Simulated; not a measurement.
Isoelectronic series with 8 electrons, all held in the configuration [He] 2s2 2p4, which need not be the ground one along the series. Method: scalar-relativistic Kohn-Sham, LDA (Slater exchange, Perdew-Wang correlation), spin-polarised, spherical densities, point nucleus; open shells are filled with parallel spins first (spin-orbit coupling, left out, can overturn this in heavy ions); computed with a radial shooting solver on a logarithmic mesh with Libxc functionals. Total energies (hartree) and orbital eigenvalues (eV):

ion	E (hartree)	2p down	2p up	2s down
Ca12+	-595.78835	-692.3635	-705.6042	-761.1021
Mn17+	-964.96616	-1270.521	-1288.056	-1366.460
Zn22+	-1425.47707	-2022.090	-2043.947	-2150.758
Br27+	-1979.16617	-2948.821	-2975.033	-3118.576
Zr32+	-2628.31012	-4052.897	-4083.500	-4275.705
Rh37+	-3375.66519	-5336.921	-5371.957	-5629.280
Sn42+	-4224.53033	-6803.921	-6843.437	-7187.970
Cs47+	-5178.8291	-8457.359	-8501.408	-8962.232
Nd52+	-6243.2159	-10301.14	-10349.78	-10964.65
Tb57+	-7423.2155	-12339.64	-12392.94	-13210.37
Yb62+	-8725.4074	-14577.72	-14635.75	-15717.70
Re67+	-10157.6736	-17020.74	-17083.57	-18508.88
Hg72+	-11729.5387	-19674.60	-19742.34	-21611.21
At77+	-13452.6461	-22545.77	-22618.51	-25058.55
Th82+	-15341.4434	-25641.33	-25719.18	-28893.61
Am87+	-17414.2037	-28968.96	-29052.05	-33171.23
Fm92+	-19694.6069	-32537.03	-32625.49	-37963.62
Db97+	-22214.3145	-36354.55	-36448.54	-43368.84
Ds102+	-25017.4321	-40431.20	-40530.92	-49525.58
Mc107+	-28168.9040	-44777.21	-44882.90	-56641.08

Run times: 20 timed runs behind this took 0.06 to 0.08 s of wall time each (median 0.07 s), on one thread (processor not recorded).
